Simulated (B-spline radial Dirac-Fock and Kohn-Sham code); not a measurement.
Photoabsorption cross section of Ne⁶⁺ by shell

System: Ne⁶⁺ in the configuration 1s2 2s2.

Input file task.json (cfg lists n, l and occupation; rrms is the nuclear radius in fm):

```json
{"items": [{
  "Z": 10,
  "q": 6,
  "cfg": [[1, 0, 2], [2, 0, 2]],
  "A": 20,
  "rrms": 3.0055,
  "do": ["binding", "quiet", "photo", "scan"],
  "hv": [45.5, 54.1, 88.2, 93.3, 187.0, 254.0, 302.0, 318.0, 371.0, 458.0, 854.0, 949.0, 1610.0, 2810.0, 4370.0, 9510.0, 11200.0, 25800.0, 34700.0, 67500.0, 69400.0, 88800.0, 145000.0]
}]}
```

Run with: `python xray_run.py task.json out`

Calculated with a radial finite-basis atomic code, using independent-particle photoionisation in a Dirac-Hartree-Slater potential with a Latter tail, all multipoles, thresholds from Dirac-Fock ΔSCF.

Computed thresholds (eV): K 1099.3, L1 203.8.

```csv
photon energy (eV),total (b),K (%),L (%)
254,311400,–,100.0
302,224400,–,100.0
318,203000,–,100.0
371,149600,–,100.0
458,97120,–,100.0
854,24340,–,100.0
949,18960,–,100.0
1610,80410,93.6,6.4
2810,17200,93.1,6.9
4370,4812,92.7,7.3
9510,464.5,92.3,7.7
11200,280.7,92.2,7.8
25800,20.31,92.0,8.0
34700,7.828,91.9,8.1
67500,0.8980,91.8,8.2
69400,0.8200,91.8,8.2
88800,0.3660,91.8,8.2
145000,0.07405,91.8,8.2
```

Q: With what power of the photon energy does the total fall between 88800 and 145000 eV?

A: As E^-3.26. The non-relativistic Born limit for an s electron far above threshold is E^-3.5; near threshold and at relativistic energies the fall is slower.

Run: 1.1 s of CPU time on 1 thread of Neoverse-V1 (shared host), peak memory 0.27 GiB.
